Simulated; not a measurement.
The structure below was handed to an optimiser as a first guess. Al(O)H, start shape: bent 120.

```xyz
3

Al    -0.0463     0.0000    -0.5252
O      1.3876     0.0000     0.3027
H     -1.3413     0.0000     0.2225
```
Charge 0, spin multiplicity 1.

The numbers are results of frozen-core MP2/def2-TZVP, restricted, not measurements.

After 8 energy evaluations the energy has fallen by 77.1 kJ/mol and the intended bonds are there, in a shape that is linear. The end point (C∞v): minimum.

Final distances Al1–O2 1.618 Å, Al1–H3 1.562 Å; angles at Al1 180°.

Bonds are judged by distance (1.2 times the sum of covalent radii, 1.32 for bridging hydrogen, 1.5 where pieces are held stiffly; atoms across a flat four-ring of two O, N, S or halogen bridges, and doubly bridged s-block atoms, are not joined).
